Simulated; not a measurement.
Values are calculated unless marked as measured or tabulated.
Species: Eu V. Configuration: [Xe] 4f5 (the NIST ground configuration). Level of theory: scalar-relativistic Kohn-Sham, exchange-only LDA, spin-polarised, spherical densities, point nucleus; open shells are filled with parallel spins first (spin-orbit coupling, left out, can overturn this in heavy ions) (a radial shooting solver on a logarithmic mesh with Libxc functionals).

Radial electron density D(r) = 4 pi r^2 rho(r):

```
   r/bohr * D(r) (the largest magnitude, 111, reaches the edge; | marks zero)
 0.001384 |  *
 0.001585 |   *
 0.001831 |    *
 0.002097 |     *
 0.002403 |       *
 0.002775 |        *
 0.003179 |          *
 0.003642 |             *
 0.004173 |               *
 0.004819 |                  *
 0.005521 |                     *
 0.006326 |                         *
 0.007306 |                            *
  0.00837 |                                *
 0.009589 |                                   *
  0.01099 |                                      *
  0.01269 |                                        *
  0.01454 |                                        *
  0.01665 |                                        *
  0.01923 |                                       *
  0.02204 |                                      *
  0.02525 |                                    *
  0.02892 |                                    *
   0.0334 |                                    *
  0.03827 |                                       *
  0.04384 |                                           *
  0.05063 |                                                *
  0.05801 |                                                    *
  0.06646 |                                                      *
  0.07614 |                                                     *
  0.08794 |                                                 *
   0.1007 |                                             *
   0.1154 |                                         *
   0.1333 |                                        *
   0.1527 |                                           *
    0.175 |                                               *
   0.2005 |                                               *
   0.2315 |                                           *
   0.2652 |                                  *
   0.3039 |                         *
   0.3509 |                   *
   0.4021 |                   *
   0.4606 |                     *
   0.5278 |                      *
   0.6095 |                    *
   0.6983 |                *
      0.8 |           *
   0.9239 |        *
    1.059 |      *
    1.213 |     *
    1.389 |    *
    1.605 |  *
    1.838 | *
    2.106 |*
    2.432 *
    2.787 *
    3.193 *
    3.658 *
    4.224 *
     4.84 *
```

D(r) has 4 maxima, at r = 0.0155, 0.0686, 0.193, 0.524 bohr, and minima at 0.0296, 0.126, 0.380 bohr, inside which lie 1.94, 11.12, 29.24 electrons.

Time and hardware: the run behind this took 0.32 s of wall time on one thread (processor not recorded).
